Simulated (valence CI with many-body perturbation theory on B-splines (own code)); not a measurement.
Fm²⁸⁺ in three bases

Calculated by configuration interaction combined with many-body perturbation theory (CI+MBPT): four valence electrons over a frozen Dirac-Fock core [Xe] 4f14, a basis of 7 s, 7 p, 8 d, 6 f, 4 g, 1 h functions for each j, with the one-electron correlation potential Σ1, the two-electron term Σ2, the three-electron term Σ3, Breit, model QED; selected CI, second order for the rest, scaled by the run's own slope (own B-spline code, finite nucleus).

The last digits are not significant, and no measured levels were compared; by estimate large intervals hold to a few tenths of a per cent, small ones and those within an open d or f shell to about a per cent. Only levels of the ground parity were solved; by the run's estimate the other parity begins above the list, which can be wrong where configurations are misplaced.

The reference run has the lowest level (5d3/2^4) J=0 and an ionisation energy of 838.455 eV. Its largest variational space holds 18192 state functions.

Levels are named by their leading jj configuration (3d3/2^4 stands for four electrons in 3d with j = 3/2), which in mixed levels can hold well under half, so a name can repeat and another be missing. Letters in brackets count levels of one name in rising energy.

Changed runs:
A. basis 6 s, 6 p, 5 d, 5 f, 1 g
B. basis 5 s, 5 p, 4 d, 4 f

Excitation energies of the reference run in cm⁻¹, and shifts in cm⁻¹:

```
                    Level  Reference       A       B
      (5d3/2^3 5d5/2) J=1     132490    -248    -530
      (5d3/2^3 5d5/2) J=4     160068     -36    +392
      (5d3/2^3 5d5/2) J=2     163862    -125    +371
      (5d3/2^3 5d5/2) J=3     170698     -79    +579
(5d3/2^2 5d5/2^2) J=0 [a]     284371    -270    -586
(5d3/2^2 5d5/2^2) J=2 [a]     284934    -273    -154
(5d3/2^2 5d5/2^2) J=4 [a]     292051    -255    -174
(5d3/2^2 5d5/2^2) J=3 [a]     294066    -292    -106
    (5d3/2^2 5d5/2^2) J=5     304574    -159    +386
    (5d3/2^2 5d5/2^2) J=1     312154    -160    +525
    (5d3/2^2 5d5/2^2) J=6     312768     -75    +691
(5d3/2^2 5d5/2^2) J=3 [b]     319519     -98    +900
   Ionisation energy (eV)    838.455  -0.071  -0.152
```

Timing: 3 timed runs behind this needed 39 to 55 s of wall time each, on one thread of Intel Xeon 6975P-C (Granite Rapids). The hosts were shared with other jobs, which can slow a run.
